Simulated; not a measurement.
The input (input.yaml):

```yaml
crystal:
  periodic: [false, false, false]
  atoms:
    - { symbol: Al, position_ang: [0.0, 0.0, 0.0] }
    - { symbol: "N", position_ang: [0.0, 0.0, 2.27] }
    - { symbol: H, position_ang: [-0.877, -0.2713, 2.8] }
    - { symbol: H, position_ang: [0.877, 0.2713, 2.8] }
    - { symbol: F, position_ang: [1.4635, 0.0, -0.845] }
    - { symbol: F, position_ang: [-1.4635, 0.0, -0.845] }
    - { symbol: O, position_ang: [-0.2602, 1.9567, 0.6559] }
    - { symbol: H, position_ang: [-1.1988, 2.262, 0.4419] }
    - { symbol: H, position_ang: [-0.1672, 1.2578, 1.8121] }
basis:
  gaussian: { orbitals: def2-SVP }
hamiltonian:
  xc: r2scan
  dispersion: d4
relax:
  f_tol: 0.15
  max_steps: 25
  restrain:
    - { distance: [0, 6], at: 2.98, k: 30.0 }
    - { distance: [8, 1], at: 2.26, k: 30.0 }
    - { distance: [0, 1], at: 1.92, k: 30.0 }
    - { distance: [8, 6], at: 1.01, k: 30.0 }
```

Command:

```bash
$ dft run input.yaml --threads 4 --pin off --max-ram 5120MiB --backend cpu --events-out ev --progress --plain --runs-dir out
```

Hardware: 4 threads of Arm Neoverse V2, with other jobs on the host.

Task: Roughly how long does this run take, and how much memory?

Result: 15 s, with a peak of 0.17 GiB, for 10 ionic steps.
